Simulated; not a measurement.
Relative stability

The two ends of one reaction step of C2H7NSi, singlet (PBE0-D4/def2-TZVP).

A:

```xyz
11
angstrom
Si -0.3021 1.2819 -1.5871
H -0.8177 -1.1331 -0.1357
H 0.8357 1.4815 -2.5196
H -1.3212 0.4000 -2.2360
H -0.9179 2.5985 -1.2846
N 0.3091 0.6069 -0.1085
C -0.0616 -0.5012 0.3662
C 0.4752 -1.0648 1.6364
H 0.9326 -2.0416 1.4480
H -0.3421 -1.2362 2.3446
H 1.2100 -0.3919 2.0762
```

B:

Si1  (-0.914, 0.683, -1.899)
H2  (-0.987, -0.504, -1.006)
H3  (0.450, 0.794, -2.468)
H4  (-1.895, 0.494, -3.000)
H5  (-1.264, 1.902, -1.132)
N6  (1.447, 1.218, 0.675)
C7  (1.081, 0.249, 1.174)
C8  (0.612, -0.972, 1.795)
H9  (0.829, -1.825, 1.150)
H10  (-0.466, -0.918, 1.955)
H11  (1.107, -1.120, 2.756)
(Å)

Basis: def2-TZVPP; cores frozen in the correlated methods. B3LYP uses VWN-RPA correlation.

(1) Which structure is lower at CCSD(T), and by how much? (An estimate is asked for; the value comes from the calculation.)

T1 diagnostic: at most 0.013.

## Answers

(1) Computed: A, by 0.646 eV (electronic energy, against the other). By their contacts, A is C₂H₇NSi (CC=N[SiH3]) and B is a complex of C₂H₃N (CC#N) + SiH₄.

All methods give the same order:

| method | E(B) − E(A) (eV) |
| --- | --- |
| SPW92 | 1.228 |
| PBE-D4 | 0.858 |
| BLYP-D4 | 0.685 |
| r2SCAN-D4 | 0.872 |
| B97M-V | 0.826 |
| PBE0-D4 | 0.930 |
| B3LYP-D4 | 0.766 |
| r2SCAN0-D4 | 0.932 |
| BHLYP-D4 | 0.840 |
| CAM-B3LYP-D4 | 0.811 |
| wB97X-V | 0.806 |
| wB97M-V | 0.773 |
| B2PLYP | 0.672 |
| PBE-QIDH | 0.865 |
| RPA on PBE | 0.560 |
| HF | 0.565 |
| MP2 | 0.636 |
| CCSD | 0.639 |
| CCSD(T) | 0.646 |

For scale, one of the runs: CCSD(T)/def2-TZVPP, 233 basis functions, launched by `dft run in.yaml --threads 4 --pin off --events-out ev --progress --plain --max-ram 9574MiB`. The run took 70 s on 4 CPU threads of an Arm Neoverse V2 (shared host), with 4.1 GiB of host memory at its peak.
